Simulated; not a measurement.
Reactions of `BOCC`.

Calculated with an electronic-structure code (gas phase, PBE0-D4/def2-TZVP geometries, no zero-point term in ΔE). CCSD(T)/CBS is the MP2 limit (def2-TZVPP, def2-QZVPP) plus CCSD(T) − MP2 in def2-TZVPP, frozen cores. This one scheme is used for every species. DFT in def2-TZVPP. B3LYP here is the variant with VWN-RPA as its local correlation; programs differ in this. Triplets are unrestricted, without spin–orbit coupling. For Se outer-core shells are correlated without core-valence functions, which leaves a few kJ/mol of doubt a bond. Scalar relativity is left out up to krypton. Each species was taken in one conformer, which may not be the lowest.

```tsv
reaction	CCSD(T)/CBS(def2) (eV)
`BOCC` + `C[Si](F)([SiH3])[SiH3]` → `B[Si](C)(F)[SiH3]` + `CCO[SiH3]`	0.86
`BOCC` + `N[SiH3]` → `B[SiH2]N` + `CCO`	?
`BOCC` → `BOC` + `[CH2]` (triplet)	4.65
`BOCC` + `OB[SiH3]` → `B[SiH2]BO` + `CCO`	1.74
`BOCC` + `C=CC=S` → `C=C(C)C=S` + `BOC`	?
`BOCC` + `CC[Se]B(O)O` → `CBOCC` + `C[Se]B(O)O`	-0.48
`BOCC` + `F[Si](F)(Cl)O[SiH3]` → `CCOBCl` + `F[SiH](F)O[SiH3]`	0.00
`BOCC` + `FB[SeH]` → `CC[Se]BF` + `BO`	?
`BOCC` + `C=C1CC1` → `BC=C1CC1` + `CCO`	1.24
```

Question: Fill in the missing values. (Estimate.)

Answer: The calculation gave: `BOCC` + `N[SiH3]` → `B[SiH2]N` + `CCO`: +1.83 eV; `BOCC` + `C=CC=S` → `C=C(C)C=S` + `BOC`: -0.03 eV; `BOCC` + `FB[SeH]` → `CC[Se]BF` + `BO`: -0.42 eV.

Largest T1 diagnostic: 0.016, for `C=CC=S`.

Wall-clock times of runs on species here (3 to 14 atoms): PBE0-D4/def2-TZVPP single point (24 runs), 0.5 to 6.5 s each on 2 to 4 threads, plus one NVIDIA H100 GPU for 2 of the runs; PBE0-D4/def2-TZVP vibrational analysis (18 runs), 1.9 s to 5 min each on 2 to 4 threads. They ran on various AMD EPYC, Arm Neoverse and Intel Xeon processors (where recorded). Some hosts and some GPUs were shared, and the program was a development build.
